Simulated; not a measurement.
Bk84+, 13 electrons, occupied as [Ne] 3s2 3p1 (the NIST ground configuration).

Method: scalar-relativistic Kohn-Sham, PBE, spin-unpolarised, spherical densities, point nucleus; computed with a radial shooting solver on a logarithmic mesh with Libxc functionals.

Energy parts (Ry):
part                        energy
total                  -43966.4695
kinetic                 56548.9076
electron-nucleus      -102993.2361
Hartree                  2912.2980
exchange-correlation     -434.4390

Orbitals (lengths in bohr, moments of r in powers of bohr):
| orbital | occ. | eigenvalue (Ry) | <r^4> |
|---|---|---|---|
| 1s | 2 | -10357.19 | 1.455e-07 |
| 2s | 2 | -2456.616 | 0.00001846 |
| 2p | 6 | -2111.250 | 0.00001746 |
| 3s | 2 | -994.7006 | 0.0005088 |
| 3p | 1 | -895.5034 | 0.0005797 |
| 3d | 0 | -834.9812 | 0.0003920 |
| 4s | 0 | -529.5461 | 0.005666 |

The highest occupied level is 3p at -12183.9 eV. Summed over all electrons, <r^2> = 0.08145 bohr^2, which gives a Langevin (diamagnetic) susceptibility term of -0.0645 x 10^-6 cm^3/mol. The density falls to 0.001 e/bohr^3 at r = 0.40 bohr.

Timing: the run behind this took 0.07 s of wall time on one thread (processor not recorded).
